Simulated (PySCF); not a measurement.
C3H10O2Sn, singlet, at a GFN2-xTB geometry (such geometries of metal compounds can be far from the true shape) (core potentials on Sn).

Input for PySCF:
```python
from pyscf import gto, scf, dft

mol = gto.M(
    atom='''
C     2.33812825   -0.28729973    1.38825436
O     0.97555819   -0.60054575    1.29709516
Sn   -0.27312984    0.03175581   -0.13068751
C    -1.00335050    2.06342540    0.33050410
C    -1.61643829   -1.67881113   -0.37868410
O     0.95898810    0.18363261   -1.70467774
H     2.49393288    0.71482102    1.79534873
H     2.77900955   -1.01675490    2.07012906
H     2.84263361   -0.35857219    0.42469779
H    -1.34291415    2.08741983    1.35882019
H    -1.82058682    2.32109729   -0.33292025
H    -0.18345296    2.76179730    0.19598268
H    -1.80214767   -2.11150429    0.59638484
H    -2.54879686   -1.35702040   -0.82786808
H    -1.12439975   -2.40495381   -1.01643248
H     0.57680698    0.52729734   -2.50955245
''',
    basis='def2-sv(p)',
    ecp={'Sn': 'def2-sv(p)'},
    verbose=4,
    max_memory=1800,
)

mf = dft.RKS(mol)
mf.xc = 'b3lyp'
mf = mf.density_fit(auxbasis='def2-universal-jkfit')
mf.kernel()
```

Q: Predict the Mulliken (on the basis functions themselves) charges in atom order from DF-B3LYP/def2-SV(P) in PySCF.

A: C1 -0.03, O2 -0.56, Sn3 0.91, C4 -0.54, C5 -0.52, O6 -0.64, H7 0.07, H8 0.08, H9 0.09, H10 0.14, H11 0.13, H12 0.14, H13 0.15, H14 0.13, H15 0.15, H16 0.31

Q: What is the computed nuclear repulsion energy (DF-B3LYP/def2-SV(P))?

A: 376.3316 Eh

Q: Estimate the dipole moment that DF-B3LYP/def2-SV(P) returns for this input.

A: 3.11 D

Q: Estimate the total energy that DF-B3LYP/def2-SV(P) returns for this input.

A: -484.9244 Eh

Q: What is the computed HOMO-LUMO gap (DF-B3LYP/def2-SV(P))?

A: 6.21 eV

Q: What number of basis functions does DF-B3LYP/def2-SV(P) give?

A: 116
